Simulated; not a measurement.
Reactions of CH9AlSiSn, SMILES `[CH3][SnH]([AlH2])[SiH3]`.

Computed with an electronic-structure code on PBE0-D4/def2-TZVP structures; ΔE is electronic, products minus reactants. CCSD(T)/CBS adds triple-zeta CCSD(T) − MP2 to the extrapolated MP2 energy (def2 sets, frozen cores). This one scheme is used for every species. Double bonds are as drawn, so ΔE can hold a change between cis and trans. def2 core potentials past Kr. For Ga, Ge, Sn outer-core shells are correlated without core-valence functions, which leaves a few kJ/mol of doubt a bond. Scalar relativity is left out up to krypton. Each species was taken in one conformer, which may not be the lowest.

```
                                                                                        reaction  MP2/CBS(def2) (eV)  CCSD(T)/CBS(def2) (eV)
               `[CH3][SnH]([AlH2])[SiH3]` + `BCBC` → `CB[CH2][AlH2]` + `[BH2][SnH]([CH3])[SiH3]`                0.43                    0.43
        `[CH3][SnH]([AlH2])[SiH3]` + `[GaH2][GeH3]` → `[SiH3][GeH2][GaH2]` + `[CH3][SnH2][AlH2]`                0.11                    0.08
                                               `[CH3][SnH]([AlH2])[SiH3]` → `C[SiH2][AlH][SnH3]`                0.26                    0.15
       `[CH3][SnH]([AlH2])[SiH3]` + `CO[SiH2]SC` → `[CH3][SnH]([CH3])[AlH2]` + `CS[SiH2]O[SiH3]`               -1.65                   -1.56
      `[CH3][SnH]([AlH2])[SiH3]` + `CC1C=COC1` → `[AlH2][CH]1C=COC1` + `[CH3][SnH]([CH3])[SiH3]`                0.20                    0.29
                         `[CH3][SnH]([AlH2])[SiH3]` + CH₄ → `[CH3][SnH]([CH3])[SiH3]` + `[AlH3]`                0.71                    0.72
`[CH3][SnH]([AlH2])[SiH3]` + `O[Si](O)(Cl)Cl` → `[CH3][SnH]([OH])[AlH2]` + `O[Si]([SiH3])(Cl)Cl`                1.32                    1.27
                         `[CH3][SnH]([AlH2])[SiH3]` + BH₃ → `[BH2][SnH]([CH3])[SiH3]` + `[AlH3]`                0.57                    0.55
  `[CH3][SnH]([AlH2])[SiH3]` + `O/C=C/[SiH2]O` → `O[SiH2]/C=C/[SiH3]` + `[CH3][SnH]([OH])[AlH2]`               -0.40                   -0.37
   `[CH3][SnH]([AlH2])[SiH3]` + `C[S][GeH2][OH]` → `C[S][GeH2][SiH3]` + `[CH3][SnH]([OH])[AlH2]`                0.26                    0.22
```

Largest T1 diagnostic: 0.013, for `[AlH2][CH]1C=COC1`.

Wall times of runs on species here (4 to 14 atoms): PBE0-D4/def2-TZVP relaxation (24 runs), 0.85 s to 5.6 min each on 2 to 4 threads, plus one NVIDIA H100 GPU for 3 of the runs; PBE0-D4/def2-TZVP vibrational analysis (13 runs), 1.7 s to 3.9 min each on 2 to 4 threads, plus one NVIDIA H100 GPU for 2 of the runs. They ran on various AMD EPYC, Arm Neoverse and Intel Xeon processors (where recorded). Some hosts and some GPUs were shared, and the program was a development build.
